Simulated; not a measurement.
The numbers below are computed, except where a source is named.
Cf18+, 80 electrons, occupied as [Hg].

Level of theory: Dirac Kohn-Sham, relativistic LDA (MacDonald-Vosko exchange, VWN5 correlation), spin-unpolarised, spherical densities, finite nucleus; Fermi nuclear charge, rms radius 5.84 fm (estimated from 0.836 A^(1/3) + 0.57 fm) (a radial shooting solver on a logarithmic mesh with Libxc functionals).

Energy parts (eV):
| part | energy |
|---|---|
| total | -894604.23 |
| kinetic | 1130245.98 |
| electron-nucleus | -2313170.62 |
| Hartree | 299772.01 |
| exchange-correlation | -11451.61 |

Orbitals (lengths in bohr, moments of r in powers of bohr; r(90%) holds 90 % of the orbital's charge):
| orbital | occ. | eigenvalue (eV) | <r> | r(90%) | <1/r> |
|---|---|---|---|---|---|
| 1s1/2 | 2 | -134383.3 | 0.01247 | 0.0233 | 136.9 |
| 2s1/2 | 2 | -26049.75 | 0.05143 | 0.0818 | 35.14 |
| 2p1/2 | 2 | -25226.51 | 0.04124 | 0.0704 | 35.14 |
| 2p3/2 | 4 | -20050.07 | 0.05226 | 0.0850 | 24.44 |
| 3s1/2 | 2 | -6997.135 | 0.1342 | 0.199 | 12.71 |
| 3p1/2 | 2 | -6613.629 | 0.1255 | 0.190 | 12.63 |
| 3p3/2 | 4 | -5399.073 | 0.1452 | 0.218 | 9.781 |
| 3d3/2 | 4 | -4792.878 | 0.1246 | 0.194 | 9.693 |
| 3d5/2 | 6 | -4554.243 | 0.1303 | 0.201 | 9.155 |
| 4s1/2 | 2 | -2122.074 | 0.2894 | 0.415 | 5.470 |
| 4p1/2 | 2 | -1944.191 | 0.2864 | 0.415 | 5.367 |
| 4p3/2 | 4 | -1615.590 | 0.3242 | 0.468 | 4.385 |
| 4d3/2 | 4 | -1332.996 | 0.3178 | 0.470 | 4.219 |
| 4d5/2 | 6 | -1273.474 | 0.3287 | 0.485 | 4.029 |
| 4f5/2 | 6 | -900.0246 | 0.3114 | 0.479 | 3.795 |
| 4f7/2 | 8 | -883.5291 | 0.3166 | 0.486 | 3.724 |
| 5s1/2 | 2 | -761.9687 | 0.5822 | 0.818 | 2.522 |
| 5p1/2 | 2 | -687.8615 | 0.5976 | 0.846 | 2.421 |
| 5p3/2 | 4 | -598.8248 | 0.6679 | 0.942 | 2.064 |
| 5d3/2 | 4 | -486.9230 | 0.7124 | 1.02 | 1.888 |
| 5d5/2 | 6 | -472.3696 | 0.7329 | 1.05 | 1.821 |
| 6s1/2 | 2 | -363.7936 | 1.080 | 1.49 | 1.297 |
| 6p1/2 | 0 | -333.6179 | 1.127 | 1.56 | 1.236 |
| 6p3/2 | 0 | -304.3884 | 1.228 | 1.70 | 1.105 |
| 7s1/2 | 0 | -215.2182 | 1.753 | 2.40 | 0.7960 |

The highest occupied level is 6s1/2 at -363.79 eV. Summed over all electrons, <r^2> = 16.12 bohr^2, which gives a Langevin (diamagnetic) susceptibility term of -12.8 x 10^-6 cm^3/mol.

The calculation behind this needed 0.18 s of wall time on one thread (processor not recorded).
